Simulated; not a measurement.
Cn, configuration [Rn] 5f14 6d9.5 7s2 7p0.5 (fractional occupations, a model configuration). Calculated with a radial shooting solver on a logarithmic mesh with Libxc functionals: scalar-relativistic Kohn-Sham, SCAN, spin-polarised, spherical densities, finite nucleus; open shells are filled with parallel spins first (spin-orbit coupling, left out, can overturn this in heavy ions); meta-GGA in the generalised Kohn-Sham scheme; Fermi nuclear charge, rms radius 6.07 fm (estimated from 0.836 A^(1/3) + 0.57 fm).

Normalised radial functions P(r) = r R(r), r in bohr:

```
   r/bohr * 6p down, o 7s up, + 7s down (the largest magnitude, 0.984, reaches the edge; | marks zero, & curves that meet)
 0.002325                             |*&
 0.003817                             |*&
 0.006268                             |&*
  0.01029                             &   *
   0.0169                           & |     *
  0.02776                          &  |     *
  0.04558                             &
  0.07485                     *       |   &
   0.1229                            &|
   0.2002                         &   |           *
   0.3288                     *       |     &
     0.54                   *       & |
   0.8867                     &       |                          *
    1.456                             |            &        *
    2.391                             |   *              o+
    3.927                             *       &
    6.448                             *&
    10.59                             &
```

6p down: eigenvalue -63.276 eV, 4 radial nodes at r = 0.0453, 0.128, 0.287, 0.615 bohr, <r> = 1.17 bohr, 90 % of the charge inside 1.66 bohr. 7s up: eigenvalue -11.055 eV, 6 radial nodes at r = 0.0101, 0.0446, 0.116, 0.251, 0.510, 1.10 bohr, <r> = 2.44 bohr, 90 % of the charge inside 3.57 bohr. 7s down: eigenvalue -10.730 eV, 6 radial nodes at r = 0.0101, 0.0446, 0.116, 0.251, 0.509, 1.10 bohr, <r> = 2.41 bohr, 90 % of the charge inside 3.52 bohr.

Run time: the run behind this took 0.39 s (wall time) on one thread (processor not recorded).
